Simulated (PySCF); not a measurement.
Shieldings and the share of exact exchange

Molecule: `InChI=1S/C3H6Ge/c1-2-3-4/h1H,3H2,4H3`.

Atoms are numbered as in `[CH:1]#[C:2][CH2:3][GeH3:4]`; H(Xn) means a hydrogen on atom n.

GIAO shieldings (ppm, equivalent atoms averaged) in PySCF on the PBE0-D3(BJ)/def2-SVP geometry, basis pcSseg-2, gas phase, non-relativistic:

```csv
functional,exact exchange (%),σ(C2),σ(C1),σ(C3),σ(Ge4)
BLYP,0,89.8,106.7,171.3,1460.2
BP86,0,93.4,108.3,176.1,1478.2
PBE,0,93.0,108.3,176.6,1488.7
B3LYP,20,92.9,107.7,177.5,1503.4
mPW1PW91,25,96.5,109.3,182.5,1533.4
BHandHLYP,50,97.5,109.9,185.1,1566.1
HF,100,106.4,115.2,195.6,1665.2
```

**Question.** Fit each shielding as a line in the percentage of exact exchange.

**Answer.** σ(C2) = 91.7 + 0.14 x (rms 1.4 ppm); σ(C1) = 107.3 + 0.07 x (rms 0.8 ppm); σ(C3) = 174.8 + 0.21 x (rms 1.9 ppm); σ(Ge4) = 1475.3 + 1.89 x (rms 9.6 ppm). The functionals also differ in their semilocal parts, which the line can't hold; Hartree–Fock has no correlation at all.

**Question.** What does the line predict for PBE0 (25 %), and what does the run give?

**Answer.** σ(C2): 95.2 predicted, 96.8 computed; σ(C1): 109.0 predicted, 109.8 computed; σ(C3): 180.1 predicted, 183.5 computed; σ(Ge4): 1522.5 predicted, 1540.7 computed ppm.

Time and hardware: 8 timed runs behind this (inputs of 10 atoms) took 17 to 36 s of wall time each (median 27 s), on one thread of Arm Neoverse V1 or Arm Neoverse V2. Of these: HF/pcSseg-2 NMR shielding, 17 s; BHandHLYP/pcSseg-2 NMR shielding, 25 s; BLYP/pcSseg-2 NMR shielding, 35 s; BP86/pcSseg-2 NMR shielding, 36 s. This isn't a like-for-like benchmark. The hosts were shared, so the times are rough.
